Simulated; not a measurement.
GaH6OSbSi (`[SiH3][GaH][O][SbH2]`). The species carries charge 0 and has multiplicity 1. Sb: def2 effective core potential.

Cartesian coordinates in Å:
```
Si 0.987 0.803 1.000
Ga 0.759 0.163 -1.319
O -0.614 -0.911 -1.739
Sb -2.017 -1.651 -0.598
H 2.037 1.847 1.153
H -0.293 1.343 1.534
H 1.380 -0.370 1.829
H 1.642 0.527 -2.561
H -2.753 -0.149 -0.181
H -1.128 -1.601 0.882
```

Question: What are the harmonic wavenumbers in cm⁻¹ at PBE0-D4/def2-TZVP (finite differences of forces, unscaled)? (Estimate.)

Answer: the program gave: 53, 66, 89, 104, 142, 325, 350, 434, 472, 504, 609, 662, 699, 807, 840, 863, 931, 941, 1893, 1907, 1967, 2206, 2216, 2221.

Question: Is this a minimum?

Answer: Yes, all 24 modes are real.

Question: Give the ideal-gas thermochemistry at 298.15 K and 1 bar (rigid rotor, harmonic oscillator; point group C1, symmetry number 1).

Answer: Zero-point energy 127.4 kJ/mol; H(298) − E = 153.0 kJ/mol; entropy 408.1 J/(mol·K), of which translation 177.3, rotation 124.7, vibration 106.1; G(298) − E = 31.3 kJ/mol. Modes under 100 cm⁻¹ are hindered rotations or soft bends, so the harmonic entropy is rough.

Question: Rotational constants (cm⁻¹)?

Answer: 0.1078, 0.02417, 0.02002.

Wall-clock times of runs on this molecule (10 atoms): PBE0-D4/def2-TZVP vibrational analysis, 3.6 min; PBE0-D4/def2-TZVP relaxation, 3.7 min. They ran on 4 threads of Arm Neoverse V1. The hosts were shared with other jobs. The program was a development build.
